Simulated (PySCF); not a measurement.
H4HfO4 (SMILES [OH][Hf]([OH])([OH])[OH]), singlet, at a GFN2-xTB geometry (such geometries of metal compounds can be far from the true shape) (core potentials on Hf).

Here is a job for PySCF.
```python
from pyscf import gto, scf, dft

mol = gto.Mole()
mol.atom = '''
    Hf   -0.000000   -0.000000   -0.000000
    O     1.790811   -0.221606   -0.501143
    H     2.000409    0.325439   -1.267523
    O     0.097378    0.186784    1.860883
    H     1.016295    0.222529    2.152159
    O    -0.593789    1.368909   -1.131707
    H    -1.454297    1.150116   -1.508779
    O    -1.294400   -1.334086   -0.228034
    H    -1.562407   -1.698084    0.624143
'''
mol.basis = 'def2-sv(p)'
mol.ecp = {'Hf': 'def2-sv(p)'}
mol.charge = 0
mol.spin = 0
mol.verbose = 5
mol.build()

mf = dft.RKS(mol)
mf.xc = 'pbe0'
mf.kernel()
```

Q: What total energy does PBE0/def2-SV(P) (PySCF) give?

A: -350.893328 Ha

Q: What is the computed HOMO energy (PBE0/def2-SV(P))?

A: -8.83 eV

Q: What is the computed Mulliken (on the basis functions themselves) charges in atom order (PBE0/def2-SV(P))?

A: Hf1 1.32, O2 -0.71, H3 0.39, O4 -0.71, H5 0.39, O6 -0.71, H7 0.39, O8 -0.71, H9 0.39

Q: Give the number of basis functions at the level PBE0/def2-SV(P).

A: 89

Q: What is the computed nuclear repulsion energy (PBE0/def2-SV(P))?

A: 219.3420 Eh
